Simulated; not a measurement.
Saddle point of CH6BNS, singlet (CH₆BNS ([CH3][NH][BH][SH]) → CH₄BN ([BH][N][CH3]) + H₂S; bonds formed: S2–H5; bonds broken: B1–S2, N3–H5), PBE0-D4/def2-TZVP structure:

B1  (0.146, -0.982, -0.062)
S2  (1.533, -1.155, -1.548)
N3  (-0.143, 0.315, -0.129)
C4  (-1.101, 1.011, 0.684)
H5  (1.136, 0.188, -1.359)
H6  (-0.129, -1.989, 0.514)
H7  (2.651, -1.061, -0.804)
H8  (-0.611, 1.815, 1.243)
H9  (-1.860, 1.488, 0.054)
H10  (-1.621, 0.369, 1.408)
(Å)

Energies are electronic, without zero-point energy. Barriers and step energies count from the start structure reached by relaxing down the imaginary mode; all methods use the PBE0-D4 structures, on which another method's saddle can fall below an end. Program: an electronic-structure code. Basis: def2-TZVPP, with def2-QZVPP for the basis limit. Cores are frozen in the correlated methods. B3LYP uses VWN-RPA correlation. Extrapolation: Hartree–Fock as exp(−7.88 √X), correlation as X^−2.97.

| method | barrier (kcal/mol) | step energy (kcal/mol) |
| --- | --- | --- |
| SPW92 | 58.48 | 49.67 |
| PBE-D4 | 59.33 | 44.44 |
| BLYP-D4 | 59.79 | 38.89 |
| r2SCAN-D4 | 63.50 | 46.21 |
| B97M-V | 65.84 | 45.07 |
| PBE0-D4 | ? | 47.65 |
| B3LYP-D4 | ? | 42.07 |
| r2SCAN0-D4 | 67.29 | 48.35 |
| BHLYP-D4 | 70.70 | 45.56 |
| CAM-B3LYP-D4 | 67.09 | 43.67 |
| wB97X-V | 67.76 | 46.45 |
| wB97M-V | 65.95 | 44.41 |
| B2PLYP | 65.05 | 41.97 |
| PBE-QIDH | 67.45 | 48.08 |
| RPA on PBE | 64.26 | 42.50 |
| HF | ? | 44.68 |
| MP2 | 64.84 | 43.06 |
| CCSD | 68.39 | 43.82 |
| CCSD(T) | 65.58 | 43.33 |

(1) Fill in the withheld barriers. (Judge from chemistry; the value comes from the calculation.)

The T1 diagnostic stays at or below 0.015.

Answers

(1) Computed: B3LYP-D4 64.49; PBE0-D4 64.94; HF 78.82 kcal/mol. Each is the energy of the saddle less that of the start structure, by the same method.

For comparison, the barrier by CCSD(T) at an estimated basis limit (MP2 extrapolated from triple and quadruple zeta, plus CCSD(T) − MP2 in triple zeta) is 65.54 kcal/mol.

Labels in which every atom is bracketed show which atoms are joined, not bond orders.

For scale, one of the runs: CCSD(T)/def2-TZVPP, 219 basis functions, launched by `dft run in.yaml --threads 4 --pin off --events-out ev --progress --plain --max-ram 9574MiB`. Hardware: 4 CPU threads of an Arm Neoverse V1, shared host. Wall time 62 s; peak host memory 3.3 GiB.
